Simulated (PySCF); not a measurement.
# A run with a changed setting

The sound run of [Eu(MeCOO)]2+ (singlet in the valence; each metal's 4f electrons, 6 of them, lie in its core potential, out of spins and levels) uses PySCF 2.14.0, RKS TPSS, Eu lcecp-1-SVP with ECP52, O def2-SVP, C def2-SVP, H def2-SVP; non-relativistic Hamiltonian with scalar-relativistic core potentials where named; density fitting; no spin-orbit coupling, grid (50, 194), threshold 1e-8 and 55 cycles at the relaxed geometry:
```xyz
8

Eu    0.0173    0.0000   -0.5233
O     1.0907    0.0000    1.3345
O    -1.1029    0.0000    1.3132
C    -0.0156    0.0000    2.0561
C    -0.0268    0.0000    3.5200
H    -1.0537    0.0000    3.9117
H     0.5455   -0.8808    3.8808
H     0.5455    0.8808    3.8808
```
This run, with dm0 from free metal ions and neutral atoms, differs:

```python
mol = gto.M(atom='''
Eu     0.01730     0.00000    -0.52331
O      1.09066     0.00000     1.33447
O     -1.10290     0.00000     1.31324
C     -0.01564     0.00000     2.05608
C     -0.02681     0.00000     3.52004
H     -0.17049     0.00000     0.25434
H      0.54547    -0.88083     3.88080
H      0.54547     0.88083     3.88080''',
    basis={'Eu': 'lcecp-1-SVP', 'O': 'def2-SVP', 'C': 'def2-SVP', 'H': 'def2-SVP'},
    ecp={'Eu': 'lcecp-1-SVP'},
    charge=2, spin=0)
mf = dft.RKS(mol, xc='TPSS')
mf.grids.atom_grid = (50, 194)  # f atoms: unpruned, at least (60, 302)
mf = mf.density_fit()  # fitting sets: Eu AutoAux, O def2-universal-JKFIT, C def2-universal-JKFIT, H def2-universal-JKFIT
mf.conv_tol = 1e-08; mf.max_cycle = 85
mf.kernel(dm0)
mf.nuc_grad_method().kernel()
```

**Question.** What was changed, and how did it end?

**Answer.** One atom was put far too close to the first. It converged in 21 cycles, 39.712 eV from the sound run, largest force component 136.52 eV/Å. The cycle limit differs too. These settings are unsound on purpose: the numbers aren't the compound's.
```
init E= -258.432879212698
cycle= 1 E= -260.298262155049  delta_E= -1.87  |g|=  2.2  |ddm|= 4.34
cycle= 2 E= -233.074706514675  delta_E= 27.2  |g|= 7.98  |ddm|= 10.1
cycle= 3 E= -260.983725900758  delta_E= -27.9  |g|= 1.64  |ddm|=  8.9
cycle= 4 E= -261.488825677107  delta_E= -0.505  |g|= 0.723  |ddm|= 2.19
cycle= 5 E= -261.437210866698  delta_E= 0.0516  |g|= 0.659  |ddm|= 1.78
...
cycle= 19 E= -261.620769350425  delta_E= 1.01e-08  |g|= 0.000163  |ddm|= 0.000333
cycle= 20 E= -261.620769360813  delta_E= -1.04e-08  |g|= 4.26e-05  |ddm|= 0.000413
cycle= 21 E= -261.620769361569  delta_E= -7.55e-10  |g|= 3.53e-06  |ddm|= 9.24e-05
Extra cycle  E= -261.620769355207  delta_E= 6.36e-09  |g|= 0.000124  |ddm|= 0.000255
converged SCF energy = -261.620769355207
```

Run from Python with OMP_NUM_THREADS=2; the lines above give its settings.
It took 9.7 s on 2 threads of Arm Neoverse V2, with other jobs on the host.

No frequency check is given that shows the relaxed geometry to be a minimum. An lcecp potential fixes the number of 4f electrons, so in runs with it no electron can move into or out of that shell.
